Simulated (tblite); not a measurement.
Record of a relaxation.

Compound: C6H9ClO2.
SMILES with atom numbers: `[CH3:1][CH2:2]/[C:3](=[CH:4]/[C:5](=[O:6])[Cl:7])[O:8][CH3:9]` (hydrogens: H10, H11, H12 on C1; H13, H14 on C2; H15 on C4; H16, H17, H18 on C9)

Computed with GFN2-xTB (tblite), gas phase: L-BFGS steps from a force-field or distance-geometry start until the largest atomic force falls under 0.01 eV/Å. 6 of its 90 geometries are shown.

Step 0: E = -818.2183 eV, largest atomic force 4.279 eV/Å
```
atom  x, y, z in Å  |  force x, y, z in eV/Å
C1      2.323    0.321   -0.369    2.098   0.044  -0.132
C2      1.088   -0.469   -0.672    0.783  -2.172   0.837
C3     -0.183    0.179   -0.433   -2.474  -1.632  -0.586
C4     -0.355    1.427   -0.004   -0.679   1.829   0.673
C5     -1.712    1.931    0.186   -2.984  -2.673  -1.156
O6     -2.747    1.259   -0.073    3.123   2.719   1.079
Cl7    -1.947    3.569    0.758    0.398  -0.146   0.010
O8     -1.347   -0.533   -0.699    0.683  -0.051  -0.244
C9     -1.466   -1.932   -0.497    0.132  -0.169   1.338
H10     3.122   -0.096   -1.027   -0.324   0.476   0.453
H11     2.270    1.393   -0.566   -0.127  -0.304  -0.075
H12     2.713    0.177    0.663   -0.578   0.199  -0.573
H13     1.148   -0.933   -1.673   -0.261   0.448   0.166
H14     1.133   -1.361    0.029   -0.146   0.534  -0.593
H15     0.503    2.043    0.233   -0.406   0.064  -0.093
H16    -2.469   -2.337   -0.749    0.564   0.898  -0.287
H17    -0.704   -2.527   -0.990    0.104  -0.010  -0.287
H18    -1.379   -2.107    0.606    0.093  -0.055  -0.531
```

Step 18: E = -818.9319 eV, largest atomic force 0.353 eV/Å
```
atom  x, y, z in Å  |  force x, y, z in eV/Å
C1      2.328    0.310   -0.361    0.025   0.080   0.036
C2      1.089   -0.545   -0.597   -0.005   0.103  -0.025
C3     -0.252    0.116   -0.396   -0.038  -0.050   0.102
C4     -0.446    1.409   -0.020    0.082  -0.022  -0.086
C5     -1.757    1.960    0.174   -0.107  -0.228  -0.099
O6     -2.834    1.485    0.002   -0.063   0.099   0.057
Cl7    -1.637    3.636    0.800   -0.040   0.073   0.025
O8     -1.351   -0.602   -0.677   -0.067  -0.063   0.105
C9     -1.396   -2.003   -0.489    0.046   0.003  -0.055
H10     3.163   -0.128   -0.903    0.027   0.038   0.032
H11     2.184    1.326   -0.710    0.021  -0.003  -0.142
H12     2.604    0.357    0.688   -0.120  -0.017   0.081
H13     1.104   -0.876   -1.642   -0.079  -0.030  -0.025
H14     1.168   -1.448    0.018   -0.124   0.066   0.031
H15     0.348    2.104    0.159    0.311  -0.167  -0.013
H16    -2.394   -2.314   -0.805    0.080   0.122   0.059
H17    -0.659   -2.542   -1.096   -0.007   0.069   0.101
H18    -1.271   -2.237    0.577    0.057  -0.075  -0.185
```

Step 36: E = -819.0590 eV, largest atomic force 0.109 eV/Å
```
atom  x, y, z in Å  |  force x, y, z in eV/Å
C1      2.228    0.352   -0.355    0.033  -0.016   0.011
C2      1.032   -0.559   -0.587   -0.002   0.026   0.006
C3     -0.303    0.082   -0.336   -0.039  -0.015  -0.017
C4     -0.430    1.398   -0.027   -0.017   0.014  -0.040
C5     -1.694    2.026    0.203   -0.022   0.004   0.052
O6     -2.810    1.634    0.087   -0.036  -0.034   0.001
Cl7    -1.430    3.709    0.790   -0.045   0.073  -0.002
O8     -1.410   -0.657   -0.442   -0.004  -0.046  -0.009
C9     -1.339   -2.064   -0.540    0.007  -0.020  -0.003
H10     3.145   -0.185   -0.584    0.010  -0.041   0.065
H11     2.201    1.235   -0.989   -0.068  -0.066   0.002
H12     2.250    0.663    0.687    0.098   0.035  -0.032
H13     1.035   -0.917   -1.624    0.034   0.018   0.025
H14     1.121   -1.438    0.061    0.042   0.037  -0.022
H15     0.435    2.026    0.065    0.049  -0.034  -0.004
H16    -2.343   -2.395   -0.800   -0.004   0.049   0.027
H17    -0.640   -2.401   -1.308   -0.043   0.016  -0.042
H18    -1.056   -2.503    0.422    0.007  -0.001  -0.017
```

Step 53: E = -819.0828 eV, largest atomic force 0.054 eV/Å
```
atom  x, y, z in Å  |  force x, y, z in eV/Å
C1      2.257    0.341   -0.348    0.002   0.002  -0.007
C2      1.041   -0.556   -0.541    0.002  -0.031  -0.022
C3     -0.293    0.090   -0.300   -0.008  -0.025  -0.024
C4     -0.430    1.410   -0.011    0.021  -0.003  -0.020
C5     -1.709    2.006    0.223    0.001   0.015   0.029
O6     -2.807    1.556    0.161   -0.041   0.033   0.013
Cl7    -1.511    3.733    0.705   -0.019  -0.005  -0.021
O8     -1.401   -0.649   -0.388    0.001  -0.039  -0.008
C9     -1.352   -2.044   -0.581    0.003  -0.034   0.006
H10     3.163   -0.247   -0.479   -0.022   0.006   0.016
H11     2.268    1.141   -1.084   -0.019   0.018   0.020
H12     2.270    0.775    0.648    0.009  -0.026  -0.002
H13     1.046   -0.932   -1.570   -0.009  -0.032  -0.011
H14     1.125   -1.428    0.116    0.016   0.022   0.030
H15     0.432    2.044    0.056    0.038   0.027   0.015
H16    -2.388   -2.352   -0.720    0.003   0.024  -0.003
H17    -0.771   -2.327   -1.464   -0.013   0.028   0.006
H18    -0.949   -2.556    0.299    0.035   0.020  -0.018
```

Step 71: E = -819.0906 eV, largest atomic force 0.022 eV/Å
```
atom  x, y, z in Å  |  force x, y, z in eV/Å
C1      2.249    0.336   -0.341   -0.010  -0.008  -0.003
C2      1.036   -0.568   -0.504   -0.011  -0.006   0.001
C3     -0.299    0.089   -0.294   -0.001  -0.003   0.018
C4     -0.434    1.411   -0.009    0.004   0.001   0.003
C5     -1.708    2.014    0.237    0.007   0.002  -0.011
O6     -2.808    1.562    0.242   -0.004  -0.005  -0.007
Cl7    -1.504    3.767    0.608    0.001   0.003  -0.004
O8     -1.405   -0.654   -0.380    0.007  -0.007   0.008
C9     -1.342   -2.040   -0.624   -0.005  -0.007   0.001
H10     3.155   -0.250   -0.478    0.000   0.001  -0.007
H11     2.244    1.131   -1.081   -0.001   0.012   0.007
H12     2.275    0.775    0.652    0.004   0.007   0.003
H13     1.049   -1.005   -1.508   -0.008   0.003   0.000
H14     1.113   -1.399    0.205    0.021   0.007  -0.001
H15     0.430    2.045    0.050    0.008  -0.003   0.005
H16    -2.378   -2.373   -0.648   -0.014   0.003  -0.006
H17    -0.868   -2.266   -1.583   -0.001   0.000  -0.004
H18    -0.815   -2.569    0.175    0.002  -0.002  -0.002
```

Step 89: E = -819.0920 eV, largest atomic force 0.008 eV/Å
```
atom  x, y, z in Å  |  force x, y, z in eV/Å
C1      2.248    0.342   -0.343   -0.004  -0.003  -0.002
C2      1.040   -0.573   -0.488   -0.006   0.000   0.001
C3     -0.295    0.080   -0.268   -0.001  -0.001   0.008
C4     -0.429    1.403    0.012   -0.002   0.001  -0.004
C5     -1.705    2.015    0.227    0.003   0.001   0.002
O6     -2.806    1.565    0.219   -0.003   0.001  -0.003
Cl7    -1.502    3.775    0.562    0.000  -0.004  -0.001
O8     -1.402   -0.662   -0.347    0.002   0.001  -0.003
C9     -1.349   -2.042   -0.630    0.002   0.002   0.002
H10     3.157   -0.231   -0.513   -0.001  -0.002   0.000
H11     2.215    1.150   -1.069    0.004   0.000  -0.004
H12     2.296    0.766    0.656    0.003   0.000   0.000
H13     1.042   -1.010   -1.492    0.000  -0.001   0.003
H14     1.134   -1.401    0.222    0.002   0.002  -0.003
H15     0.436    2.035    0.079   -0.002  -0.002   0.004
H16    -2.387   -2.369   -0.639    0.002  -0.005  -0.003
H17    -0.898   -2.243   -1.606   -0.001   0.007   0.001
H18    -0.805   -2.595    0.141    0.002   0.003   0.002
```

Q: Summarise the path.

A: The energy falls by 0.8738 eV from step 0 to step 89; nine tenths of that is first reached at step 23. It falls at every step. The largest force goes from 4.279 to 0.008 eV/Å. Among the bonds C5=O6 changes most, from 1.261 to 1.189 Å; the atoms move by 0.428 Å rms after alignment.

What follows is the cost of the whole relaxation. Time: 0.57 s of wall time. Hardware: Arm Neoverse V2, one thread (shared host).
